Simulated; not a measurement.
A set of 12 reactions (substitution), with CCSD(T)/CBS values in kJ/mol:

```
                                                       reaction     ΔE
                    `FC(Cl)(Cl)Cl` + HBr → `FC(Cl)(Cl)Br` + HCl   -2.3
                         `N#CCF` + `C[SeH]` → `C[Se]C#N` + `CF`   -6.9
`C=C1C[SiH]1CF` + `[OH][SnH3]` → `FC[O][SnH3]` + `C=C1C[SiH2]1`   14.5
                    `OBOCF` + `N[SiH2]F` → `FCN[SiH2]F` + `OBO`  -14.8
          `C=[N][SnH2][CH3]` + `C#CS` → `C#CSC` + `C=[N][SnH3]`   33.1
                       `[SiH3]OCCCl` + HI → `ClCCI` + `O[SiH3]`  -48.8
                      `OC(F)[TeH]` + H₂Se → `OC(F)[SeH]` + H₂Te    1.7
                              `NC/N=C/S` + H₂S → `NCS` + `N=CS`   12.2
                       `O/C=C/[SiH3]` + HCl → `O/C=C\Cl` + SiH₄   62.9
          `CCC(C)CC(C)C` + `OC(=S)S` → `CCOC(=S)S` + `CCCC(C)C`   52.7
                    `OCN[SiH2]S` + CH₃NH₂ → `CNCO` + `N[SiH2]S`   -1.2
              `C/C=C/CF` + `O[SiH2]CS` → `CO[SiH2]CS` + `C=CCF`   68.4
```

Program: an electronic-structure code. Geometries: PBE0-D4/def2-TZVP. ΔE: electronic, gas phase. CCSD(T)/CBS is the MP2 limit (def2-TZVPP, def2-QZVPP) plus CCSD(T) − MP2 in def2-TZVPP, frozen cores. This one scheme is used for every species. Double bonds are as drawn, so ΔE can hold a change between cis and trans. DFT in def2-TZVPP. Elements past krypton have def2 core potentials. For Br, I, Se, Sn, Te outer-core shells are correlated without core-valence functions, which leaves a few kJ/mol of doubt a bond. Scalar relativity is left out up to krypton. One conformer a species, not always the lowest.

Give the mean, mean absolute and largest difference (level minus CCSD(T)/CBS, kJ/mol) for: PBE-D4, r2SCAN-D4, PBE0-D4, ωB97X-V, ωB97M-V, B2PLYP, PBE0, SCS-MP2/def2-TZVPP, CCSD/def2-TZVPP, CCSD(T)/def2-TZVPP, HF/def2-QZVPP, SCS-MP2/def2-QZVPP, HF/CBS(def2), CCSD/CBS(def2). (An estimate is asked.)

The program gave:
```
             level  mean  mean absolute  largest
            PBE-D4  -1.9            3.4    -10.9
         r2SCAN-D4  -1.2            3.4     -9.7
           PBE0-D4  -0.5            3.2     -9.7
           ωB97X-V  -0.7            5.1     15.3
           ωB97M-V   0.2            3.3     11.6
            B2PLYP  -1.5            3.5     -8.5
              PBE0  -1.0            4.0     -9.7
SCS-MP2/def2-TZVPP  -1.2            2.2     -3.9
   CCSD/def2-TZVPP   0.4            3.4     11.3
CCSD(T)/def2-TZVPP   0.0            2.3      8.1
     HF/def2-QZVPP  -1.1           10.3     23.0
SCS-MP2/def2-QZVPP  -1.1            1.3     -3.6
      HF/CBS(def2)  -1.1           10.3     23.0
    CCSD/CBS(def2)   0.5            1.3      3.3
```

The largest T1 diagnostic in the set is 0.017, for `OC(=S)S` (customary mark 0.02).

CCSD(T)/CBS is a level of theory with its own doubt, and the functionals carry their triple-zeta basis error, so these figures describe this set and don't rank the functionals.

Wall-clock times of runs on species here (2 to 26 atoms): PBE-D4/def2-TZVPP single point (47 runs), 0.2 to 9 s each on 2 to 6 threads, plus one NVIDIA H100 GPU for 3 of the runs; r2SCAN-D4/def2-TZVPP single point (47 runs), 0.45 to 15 s each on 2 to 6 threads, plus one NVIDIA H100 GPU for 3 of the runs; B97M-V/def2-TZVPP single point (37 runs), 0.55 to 29 s each on 2 to 6 threads, plus one NVIDIA H100 GPU for one of the runs; CCSD(T)/def2-QZVPP single point (14 runs), 0.95 s to 2.2 min each on 2 to 4 threads, plus one NVIDIA H100 GPU for 4 of the runs; PBE0-D4/def2-TZVP relaxation (47 runs), 0.6 s to 2 min each on 2 to 6 threads, plus one NVIDIA H100 GPU for 4 of the runs; PBE0-D4/def2-TZVP vibrational analysis (36 runs), 1.5 s to 5.5 min each on 2 to 4 threads. They ran on various AMD EPYC, Arm Neoverse and Intel Xeon processors (where recorded). Some hosts and some GPUs were shared, so the times are rough. The program was a development build.
